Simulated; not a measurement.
Removal energies from the radium ion Ra7+, [Hg] 6p1, by Delta-SCF beside the eigenvalue of the level emptied. Calculated with a radial shooting solver on a logarithmic mesh with Libxc functionals: scalar-relativistic Kohn-Sham, PBEsol, spin-polarised, spherical densities, finite nucleus; Fermi nuclear charge, rms radius of each element as measured or else 0.836 A^(1/3) + 0.57 fm. Open shells are filled with parallel spins first.

| removed from | final configuration | Delta-SCF (eV) | -eigenvalue (eV) |
|---|---|---|---|
| 6p | [Hg] | 91.558 | 85.762 |
| 6s | [Xe] 4f14 5d10 6s1 6p1 | 113.89 | 107.24 |
| 5d | [Xe] 4f14 5d9 6s2 6p1 | 158.15 | 147.99 |
| 5p | [Kr] 4d10 4f14 5s2 5p5 5d10 6s2 6p1 | 250.65 | 239.32 |

Cost: 5 timed runs behind this needed 0.21 to 0.22 s of wall time each (median 0.22 s), on one thread (processor not recorded).
